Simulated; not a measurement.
Reactions of C2H6AlClO2, SMILES `C[O][Al]([Cl])[O]C`.

Computed with an electronic-structure code on PBE0-D4/def2-TZVP structures; ΔE is electronic, products minus reactants. CCSD(T)/CBS is the MP2 limit (def2-TZVPP, def2-QZVPP) plus CCSD(T) − MP2 in def2-TZVPP, frozen cores. This one scheme is used for every species. DFT in def2-TZVPP. One conformer a species, not always the lowest.

| reaction | B2PLYP (kJ/mol) | PBE-D4 (kJ/mol) | CCSD/CBS(def2) (kJ/mol) | CCSD(T)/CBS(def2) (kJ/mol) |
| --- | --- | --- | --- | --- |
| `C[O][Al]([Cl])[O]C` + H–F → `C[O][Al]([F])[O]C` + HCl | -17 | -10 | -13 | -11 |
| `C[O][Al]([Cl])[O]C` + NH₃ → `C[O][Al]([NH2])[O]C` + HCl | 79 | 79 | 80 | 80 |
| `C[O][Al]([Cl])[O]C` + `N[SiH]([SiH3])S` → `CS[SiH](N)[SiH3]` + `C[O][Al]([OH])[Cl]` | -45 | -52 | -49 | -52 |
| `C[O][Al]([Cl])[O]C` + H₂ → `C[O][AlH][Cl]` + CH₃OH | 106 | 99 | 105 | 107 |
| `C[O][Al]([Cl])[O]C` → `C[O][AlH][Cl]` + `C=O` | 223 | 221 | 234 | 232 |
| `C[O][Al]([Cl])[O]C` + NH₃ → `C[O][Al]([NH2])[Cl]` + CH₃OH | 40 | 36 | 38 | 39 |
| `C[O][Al]([Cl])[O]C` + HCl → `C[O][Al]([Cl])[Cl]` + CH₃OH | -25 | -30 | -28 | -28 |
| `C[O][Al]([Cl])[O]C` + H₂O → `C[O][Al]([OH])[Cl]` + CH₃OH | -4 | -4 | -1 | -1 |

Largest T1 diagnostic: 0.015, for `C=O`.

Wall-clock times of runs on species here (2 to 14 atoms): CCSD(T)/def2-QZVPP single point (7 runs), 0.15 to 87 s each on 2 threads; PBE0-D4/def2-TZVP vibrational analysis (14 runs), 0.15 s to 5.1 min each on 2 to 4 threads. They ran on various AMD EPYC, Arm Neoverse and Intel Xeon processors (where recorded). Some hosts were shared with other jobs. The program was a development build.
